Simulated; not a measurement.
Q: Pa LII, configuration [Kr] 4d3.5 5d0.5 (fractional occupations, a model configuration). Calculated with a radial shooting solver on a logarithmic mesh with Libxc functionals: Dirac Kohn-Sham, RPBE, spin-unpolarised, spherical densities, finite nucleus; open shells fill j = l - 1/2 first; Fermi nuclear charge, rms radius 5.6995 fm. Some entries of the table are withheld. Estimate them.

orbital  occ.  eigenvalue (eV)  <r> (bohr)  r(max) (bohr)
1s1/2       2        -115279.7     0.01388       0.008289
2s1/2       2        -23594.01     0.05747        0.04937
2p1/2       2              (1)     0.04658        0.03532
2p3/2       4              (2)     0.05665        0.04411
3s1/2       2        -7830.327      0.1481         0.1386
3p1/2       2        -7500.905      0.1390         0.1283
3p3/2       4        -6645.075      0.1563         0.1453
3d3/2       4        -6127.561      0.1347         0.1118
3d5/2       6        -5951.485      0.1398         0.1163
4s1/2       2        -3598.319      0.2998         0.2956
4p1/2       2              (3)         (4)            (5)
4p3/2       4              (6)         (7)            (8)
4d3/2     3.5        -2945.588         (9)         0.3000
4d5/2       0        -2888.405        (10)         0.3073
5d3/2     0.5             (11)      0.5470         0.5664
5d5/2       0             (12)      0.5559         0.5764

A: 
(1) 2p1/2 eigenvalue (eV): -22859.18
(2) 2p3/2 eigenvalue (eV): -19231.64
(3) 4p1/2 eigenvalue (eV): -3451.117
(4) 4p1/2 <r> (bohr): 0.2950
(5) 4p1/2 r(max) (bohr): 0.2900
(6) 4p3/2 eigenvalue (eV): -3172.780
(7) 4p3/2 <r> (bohr): 0.3208
(8) 4p3/2 r(max) (bohr): 0.3173
(9) 4d3/2 <r> (bohr): 0.3078
(10) 4d5/2 <r> (bohr): 0.3148
(11) 5d3/2 eigenvalue (eV): -1750.911
(12) 5d5/2 eigenvalue (eV): -1725.671

Run time: the run behind this took 0.1 s of wall time on one thread (processor not recorded).
